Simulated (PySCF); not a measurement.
**Two-component Hartree-Fock for Ds⁷⁷⁺ (darmstadtium, charge +77)**

Start: [Ar] 3d10 4s2 4p3; 4p1/2 filled at m_j = -1/2, +1/2; 4p3/2 filled at m_j = +3/2. Calculated with PySCF 2.14 in an even-tempered Gaussian basis (15 s from 17 bohr⁻², ratio 2.8; 14 p from 22 bohr⁻², ratio 2.8; 9 d from 40 bohr⁻², ratio 2.8; 4 f from 91 bohr⁻², ratio 3): generalised Hartree-Fock with the X2C-1e Hamiltonian and a Gaussian nucleus; spin-orbit coupling (SO) screened by Boettger's factors.

| spinor shell | electrons | ε, screened SO (eV) | weight of nominal j (screened SO) | rms radius, screened SO (bohr) |
| --- | --- | --- | --- | --- |
| 1s1/2 | 2 | -188344.9 | 1.000 | 0.0112 |
| 2s1/2 | 2 | -42482.9 | 1.000 | 0.0459 |
| 2p1/2 | 2 | -41438.1 | 1.000 | 0.0375 |
| 2p3/2 | 4 | -31651.6 | 1.000 | 0.0497 |
| 3s1/2 | 2 | -15140.1 | 1.000 | 0.118 |
| 3p1/2 | 2 | -14674.6 | 1.000 | 0.110 |
| 3p3/2 | 4 | -12198.3 | 1.000 | 0.132 |
| 3d3/2 | 4 | -11527.7 | 1.000 | 0.113 |
| 4s1/2 | 2 | -7296.6 | 1.000 | 0.245 |
| 4p1/2 | 2 | -7111.4 | 1.000 | 0.236 |
| 4p3/2 | 1 | -6267.8 | 1.000 | 0.262 |

(1) Where does 3d5/2 lie, and what is the 3d spin-orbit splitting (screened SO)?

```
   quantity   screened SO
E (hartree)  -39171.83094
        M_J           3/2
       ⟨J²⟩         3.750
       ⟨L²⟩         2.944
       ⟨S²⟩         1.737
```

Each row is a mean over spinors that exchange with the open shell spreads, by up to 21.496 eV (4s1/2).

Breit and QED terms are absent; they matter most for the inner s and p1/2 levels.

Densities and radii are taken from the X2C orbitals without a picture-change correction, which distorts them close to the nucleus.

## Answers

(1) At -11084.2 eV, 443.50 eV above 3d3/2.

Run time: the PySCF run behind this took 32 s of wall time on one thread of AMD EPYC 7R43. The host was shared with other jobs, which can slow a run. Work shared with other runs, such as the integrals, isn't counted.
